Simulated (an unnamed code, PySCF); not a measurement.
Energy difference R1 → P1 + 0.5 P2, each structure at its B3LYP-D3(BJ)/def2-TZVP stationary point, reached from a drawn start (curvature not checked).
P1, O2Re (SMILES [O]=[Re]=[O]) (charge 0, multiplicity 4):
```xyz
3

Re     0.0028     0.0040    -0.4596
O      1.5696    -0.0059     0.2395
O     -1.5725     0.0019     0.2202
```
R1, O3Re (SMILES [O]=[Re](=[O])=[O]) (charge 0, multiplicity 2):
```tsv
atom	x (Å)	y (Å)	z (Å)
Re	-0.0015	-0.0012	-0.2850
O	1.6664	-0.0093	0.0863
O	-0.8241	1.4479	0.0931
O	-0.8408	-1.4374	0.1057
```
P2: O2 (SMILES O=O), charge 0, multiplicity 3.

```tsv
level	reaction energy (eV)	cost
HF/def2-SVP	1.260	-
HF/def2-TZVPP	1.542	-
HF/def2-QZVPP	1.531	-
PBE-D4/def2-TZVPP	4.203	×1
BLYP/def2-TZVPP	4.172	×1
BLYP-D3(BJ)/def2-TZVPP	4.234	×1
BLYP-D4/def2-TZVPP	4.244	×1
revPBE/def2-TZVPP	3.995	×0.9
revPBE-D3(BJ)/def2-TZVPP	4.056	×0.9
revPBE-D4/def2-TZVPP	4.081	×0.9
r2SCAN/def2-TZVPP	3.956	×2
r2SCAN-D3(BJ)/def2-TZVPP	3.963	×2
r2SCAN-D4/def2-TZVPP	3.963	×2
B97M-V/def2-TZVPP	4.104	×3
B3LYP/def2-TZVPP	3.853	×1
B3LYP-D3(BJ)/def2-TZVPP	3.905	×1
B3LYP-D4/def2-TZVPP	3.907	×1
PBE0/def2-TZVPP	3.689	×1
BHLYP/def2-TZVPP	3.283	×1
BHLYP-D3(BJ)/def2-TZVPP	3.329	×1
BHLYP-D4/def2-TZVPP	3.327	×1
M06-2X/def2-TZVPP	3.432	-
CAM-B3LYP/def2-TZVPP	3.746	×1
CAM-B3LYP-D3(BJ)/def2-TZVPP	3.770	×1
CAM-B3LYP-D4/def2-TZVPP	3.774	×1
wB97X-V/def2-TZVPP	3.846	×3
wB97M-V/def2-TZVPP	3.731	×4
B2PLYP-D3(BJ)/def2-TZVPP	4.182	×5
B2PLYP-D4/def2-TZVPP	4.177	×5
MP2/def2-SVP	3.249	-
MP2/def2-TZVPP	3.724	-
MP2/def2-QZVPP	3.767	-
SCS-MP2/def2-SVP	3.304	-
SCS-MP2/def2-TZVPP	3.864	-
SCS-MP2/def2-QZVPP	3.926	-
CCSD/def2-SVP	3.193	-
CCSD/def2-TZVPP	3.496	-
CCSD/def2-QZVPP	3.525	-
CCSD(T)/def2-TZVPP	3.843	×30
CCSD(T)/CBS(def2-TZVPP, def2-QZVPP)	3.919	×1000*
```

P less R. No zero-point or thermal terms; open shells are unrestricted; no spin–orbit coupling. The spin states of the d-block species are the ones drawn and need not be the lowest.

Cores are frozen in the correlated methods. CBS(a, b) extrapolates the correlation energy as X⁻³ and adds the Hartree–Fock energy of set b.

Doubts at one or more of the structures used: a spin-contaminated determinant (HF/def2-SVP, HF/def2-TZVPP, HF/def2-QZVPP, MP2/def2-SVP, MP2/def2-TZVPP, MP2/def2-QZVPP, SCS-MP2/def2-SVP, SCS-MP2/def2-TZVPP, SCS-MP2/def2-QZVPP, CCSD/def2-SVP, CCSD/def2-TZVPP, CCSD/def2-QZVPP, CCSD(T)/def2-TZVPP, CCSD(T)/CBS(def2-TZVPP, def2-QZVPP)); T1 above 0.05 (CCSD/def2-SVP, CCSD/def2-TZVPP, CCSD/def2-QZVPP, CCSD(T)/def2-TZVPP, CCSD(T)/CBS(def2-TZVPP, def2-QZVPP)); a doubt about the state reached (CCSD/def2-SVP).

Codes used: unnamed code (Gaussian basis) for Hartree–Fock, density functionals and correlated methods; PySCF for M06-2X and the D3/D4 terms. All values are computed, each at the level named. Elements past Kr take the def2 small-core potentials, without spin–orbit coupling.

Costs are rough ratios of core time to PBE/def2-TZVPP (about 8 s over the structures, on one shared machine); a dash marks a level with no comparable run of its own. A star marks coupled-cluster runs past 200 virtual orbitals, where the program's memory plan changes under this machine's limit, so their costs aren't comparable with smaller runs.

The unnamed code is a first-principles code.
